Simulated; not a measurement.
Valence configurations of U IV (all share [Rn]). Method: scalar-relativistic Kohn-Sham, PBE, spin-polarised, spherical densities, finite nucleus; open shells are filled with parallel spins first (spin-orbit coupling, left out, can overturn this in heavy ions); Fermi nuclear charge, rms radius 5.8571 fm; computed with a radial shooting solver on a logarithmic mesh with Libxc functionals. Energies are relative to 5f3; eigenvalues in eV for spin up.

valence      E (eV)  moment (Bohr magnetons)    e(5f)    e(6d)    e(7p)    e(7s)
5f3           0.000                        3  -26.447        -        -        -
5f2.5 7s0.5   2.598                        3  -29.025        -        -  -23.092
5f2 6d1       4.804                        3  -29.892  -24.209        -        -
5f2 7s1       5.998                        3  -31.695        -        -  -24.136
5f1 6d2      11.528                        3  -33.457  -25.789        -        -
5f1 6d1 7s1  13.366                        3  -35.364  -27.027        -  -25.112
5f1 7s2      16.237                        1  -37.202        -        -  -25.511
5f1 7s1 7p1  22.189                        3  -38.440        -  -19.986  -26.798
6d1 7s2      26.801                        1        -  -29.470        -  -26.445

NIST lists [Rn] 5f3 as the ground configuration; this level of theory agrees among the configurations tried. The energies are those of spherical high-spin densities, not of single terms.

Timing: 9 timed runs behind this needed 0.24 to 0.26 s of wall time each (median 0.25 s), on one thread (processor not recorded).
